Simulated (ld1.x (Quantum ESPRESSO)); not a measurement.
## PBE RRKJ dataset for Pt, scalar-relativistic all-electron reference.

Input for ld1.x (Quantum ESPRESSO) 7.5:

```
&input
   title='Pt', zed=78., rel=1, dft='PBE', iswitch=3,
   config='[Xe] 4f14 5d7 6s0 6p0',
   nld=3, rlderiv=2.05, eminld=-5.0, emaxld=5.0, deld=0.02
 /
 &inputp
   pseudotype=2, tm=.false., lloc=0,
   nlcc=.true.,
   file_pseudopw='Pt.UPF', file_wfcaegen='ae.wfc', file_wfcncgen='nc.wfc', file_beta='beta', file_chi='chi'
 /
3
6P  2  1   0.00   0.00  1.90  1.90  0.0
5D  3  2   7.00   0.00  1.90  1.90  0.0
6S  1  0   0.00   0.00  1.90  1.90  0.0
 &test
   configts(1)='5d7 6s0 6p0'
 /
```

Command:

```bash
ld1.x < Pt.in > Pt.out
```

Output (shortened: banner, matrices, multipoles, cross overlaps and the repeated all-electron block are left out):

```
[... start of the log left out ...]
     s(3P/3P) =  1.000000  <r> =   0.1882  <r2> =    0.0411  r(max) =   0.1726
     s(4S/4S) =  1.000000  <r> =   0.4150  <r2> =    0.1944  r(max) =   0.3890
     s(4P/4P) =  1.000000  <r> =   0.4419  <r2> =    0.2219  r(max) =   0.4089
     s(3D/3D) =  1.000000  <r> =   0.1704  <r2> =    0.0340  r(max) =   0.1396
     s(5S/5S) =  1.000000  <r> =   0.9490  <r2> =    1.0099  r(max) =   0.8657
     s(5P/5P) =  1.000000  <r> =   1.0925  <r2> =    1.3471  r(max) =   0.9810
     s(4D/4D) =  1.000000  <r> =   0.4682  <r2> =    0.2534  r(max) =   0.4193
     s(4F/4F) =  1.000000  <r> =   0.5156  <r2> =    0.3237  r(max) =   0.3842
     s(5D/5D) =  1.000000  <r> =   1.4869  <r2> =    2.5578  r(max) =   1.2285
     s(6S/6S) =  1.000000  <r> =   2.3362  <r2> =    6.0918  r(max) =   2.1028
     s(6P/6P) =  1.000000  <r> =   2.8509  <r2> =    9.0713  r(max) =   2.5684

     ------------------------ End of All-electron run ------------------------

     --------------------- Generating NC pseudopotential ---------------------

      Generating local pot.: lloc=0, matching radius rcloc =   1.9000

      Computing core charge for nlcc:

       r > 1.11 : true rho core
       r < 1.11 : rho core = a sin(br)/r    a=  17.25  b=   2.27

      Integrated core pseudo-charge :  12.40
     Message from routine compute phi:
     negative determinant

      ld=   1.106614 f2ae -1.101134 faenor  0.120795
           1        1278        1277   98.819126424468294

 %%%%%%%%%%%%%%%%%%%%%%%%%%%%%%%%%%%%%%%%%%%%%%%%%%%%%%%%%%%%%%%%%%%%%%%%%%%%%%
     Error in routine compute_chi (1):
     n is too large
 %%%%%%%%%%%%%%%%%%%%%%%%%%%%%%%%%%%%%%%%%%%%%%%%%%%%%%%%%%%%%%%%%%%%%%%%%%%%%%

     stopping ...
```

The run stopped because the Bessel-function wave could not be built (negative determinant in compute_phi), and the routine for χ then failed on it.

The run took about 0.67 s on one core of a shared server CPU.
